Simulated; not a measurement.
System: AlH, net charge 0, singlet state. SMILES: [AlH]
Geometry: optimised at B3LYP-D3(BJ)/def2-TZVP.

Parts of the frozen-core correlation energy in 6-31G (hartree). Frozen orbitals: 5; correlated occupied orbitals by spin: 2 and 2; virtual: 8 and 8.

| term | value |
|---|---|
| reference (HF) | -242.42652 |
| MP2 opposite-spin | -0.02843 |
| MP2 same-spin | -0.00070 |
| CCSD correlation | -0.04618 |
| (T) | -0.00028 |
| FCI minus CCSD(T) | -0.00017 |
| T1 diagnostic | 0.015 |
| largest doubles amplitude | 0.093 |
